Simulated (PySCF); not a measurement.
C5H11FSe.
Structure used (PBE0-D3(BJ)/def2-SVP), in Å, numbered top down from 1:
```
atom  x, y, z in Å
C1     3.0987    0.5154    0.0076
C2     1.7905   -0.2501    0.0275
Se3    0.6160    0.3693   -1.4110
C4    -0.9294   -0.7295   -0.9697
C5    -1.7884   -0.1797    0.1551
C6    -2.5342    1.0851   -0.1916
F7    -2.7088   -1.1634    0.4843
H8     2.9346    1.5953    0.1437
H9     3.7576    0.1703    0.8192
H10    3.6351    0.3723   -0.9430
H11    1.9567   -1.3282   -0.1182
H12    1.2680   -0.1116    0.9856
H13   -0.5751   -1.7368   -0.7056
H14   -1.5239   -0.8196   -1.8917
H15   -1.1611   -0.0168    1.0504
H16   -3.1508    1.4099    0.6583
H17   -3.1957    0.9097   -1.0539
H18   -1.8275    1.8880   -0.4450
```

Level: wB97X-D/def2-SVPD in PySCF, non-relativistic, on one gas-phase PBE0-D3(BJ)/def2-SVP geometry that isn't relaxed in the solvent. The solvent is an IEF-PCM continuum (Bondi radii, 1.10 Å for H, scaled by 1.2), and excitations are vertical TDDFT with non-equilibrium linear response and a frozen core. The model holds no explicit solvent molecules, cavitation or dispersion. Spin–orbit coupling is left out although an atom past zinc is present.

Gas-phase singlets (H = HOMO, L = LUMO):

```
state  E (eV)  λ (nm)      f           leading configurations
   S1   4.827     257  0.000               H→L 82%, H→L+4 13%
   S2   5.940     209  0.023   H→L+1 73%, H→L+2 11%, H→L+5 8%
   S3   6.287     197  0.048             H→L+2 80%, H→L+1 10%
   S4   6.720     184  0.032                        H→L+3 88%
   S5   7.078     175  0.026  H→L+5 59%, H→L+8 18%, H→L+1 10%
```

Question: What are the lowest 5 singlets in tetrahydrofuran (ε = 7.426)?

Answer: 
```csv
state,E (eV),λ (nm),f,leading configurations,change by rank (eV)
S1,4.895,253,0.000,"H→L 84%, H→L+4 11%",+0.068
S2,5.913,210,0.043,H→L+1 80%,-0.027
S3,6.351,195,0.080,H→L+2 80%,+0.064
S4,6.802,182,0.053,H→L+3 83%,+0.082
S5,7.203,172,0.020,"H→L+5 56%, H→L+8 13%, H→L+1 9%",+0.125
```

Question: How does the list change in dichloromethane (ε = 8.93)?

Answer: 
| state | E (eV) | λ (nm) | f | leading configurations | change by rank (eV) |
| --- | --- | --- | --- | --- | --- |
| S1 | 4.898 | 253 | 0.000 | H→L 84%, H→L+4 11% | +0.071 |
| S2 | 5.911 | 210 | 0.044 | H→L+1 81% | -0.029 |
| S3 | 6.353 | 195 | 0.081 | H→L+2 80% | +0.066 |
| S4 | 6.805 | 182 | 0.054 | H→L+3 82% | +0.085 |
| S5 | 7.210 | 172 | 0.020 | H→L+5 56%, H→L+8 13%, H→L+1 9% | +0.132 |

Question: The ground-state energy changes by -0.174 eV from gas to dichloromethane. By how much does the total energy of gas-phase S1 change?

Answer: E(S1) = E(S0) + excitation energy, so it changes by -0.174 + 0.071 = -0.103 eV: it is lowered less than the ground state, which is what a blue shift means. This is the vertical state, with the slow part of the continuum still set for S0.

Question: How do the frontier levels move from gas to dichloromethane?

Answer: 
```tsv
orbital	gas (eV)	solvent (eV)	change (eV)	Löwdin shares, gas	Löwdin shares, solvent
LUMO+2	2.24	2.35	+0.11	Se3 40 %, C2 8 %, H11 7 %, C1 6 %	Se3 53 %, H11 7 %, C2 6 %, H13 5 %
LUMO+1	1.94	1.96	+0.02	Se3 79 %, C4 4 %	Se3 81 %, C4 4 %
LUMO	1.58	1.70	+0.12	Se3 61 %, C2 9 %, C4 6 %, C1 5 %	Se3 63 %, C2 8 %, C4 7 %, C1 5 %
HOMO	-8.12	-8.11	+0.01	Se3 71 %, C2 10 %, C4 8 %	Se3 70 %, C2 10 %, C4 8 %
HOMO-1	-10.45	-10.34	+0.11	Se3 51 %, C2 18 %, C4 11 %	Se3 50 %, C2 20 %, C4 10 %
HOMO-2	-11.25	-11.14	+0.11	C4 19 %, Se3 17 %, F7 17 %, C5 9 %	C4 22 %, Se3 21 %, F7 12 %, C1 10 %
HOMO-3	-11.44	-11.35	+0.09	F7 27 %, C5 19 %, H15 12 %, C6 10 %	F7 23 %, C5 21 %, H15 13 %, C6 11 %
```

The HOMO–LUMO gap goes from 9.70 to 9.81 eV.

wB97X-D is run here without its empirical dispersion term; that term would change no orbital, density or response property at a fixed geometry.

Timing: 3 timed runs behind this (TDDFT wB97X-D/def2-SVPD; inputs of 18 atoms) needed 2.7 to 3.5 min of wall time each, on one thread (processor not recorded).
